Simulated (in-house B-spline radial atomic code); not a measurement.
## Rf³²⁺: [Xe] 4f14 5d4

All numbers are computed (Dirac-Kohn-Sham BLYP, spherical fractional occupations; Fermi nucleus of rms radius 5.95324 fm) with an all-electron radial atomic-structure program (B-spline basis), not measured.

Effective charges: Z_r = [3n² - l(l+1)]/(2<r>) from the radius, Z_e = n√(-2ε) from the energy, and Slater's rules. Values are occupation-weighted means over j. An effective charge above Z reflects the relativistic contraction of the inner shells.

```tsv
shell	electrons	ε (eV)	<r> (bohr)	Z_r	Z_e	Slater
1s	2	-158110	0.01125	133.37	107.80	103.70
2s	2	-31803	0.04625	129.73	96.69	99.85
2p	6	-26099	0.04462	112.05	87.60	99.85
3s	2	-9039.9	0.1213	111.29	77.33	92.75
3p	6	-7467.9	0.1271	98.33	70.28	92.75
3d	10	-6032.4	0.1185	88.61	63.17	82.85
4s	2	-3136.2	0.2599	92.35	60.73	76.25
4p	6	-2612.2	0.2821	81.54	55.42	76.25
4d	10	-2081.9	0.2935	71.56	49.48	64.85
4f	14	-1615.3	0.2797	64.35	43.58	53.45
5s	2	-1397.9	0.5024	74.64	50.68	46.35
5p	6	-1207.5	0.551	66.24	47.10	46.35
5d	4	-1003.5	0.6002	57.48	42.94	34.95
```

The least bound orbital is 5d5/2 at -993.2 eV, and it is also the most diffuse (<r> = 0.6066 bohr).

Spin-orbit splittings of the orbital energies (j = l + 1/2 above j = l - 1/2 when positive): 2p 7194 eV, 3p 1713 eV, 3d 318.5 eV, 4p 480.1 eV, 4d 83.92 eV, 4f 24.3 eV, 5p 150.1 eV, 5d 25.78 eV.

For the 1s electron the small component carries 17.1 % of the norm, the zero-frequency Breit interaction raises the level by 794.9 eV, self-energy by 590.8 eV, and vacuum polarisation lowers it by 180 eV.

The calculation behind this took 1.5 s of wall time on one thread (processor not recorded).
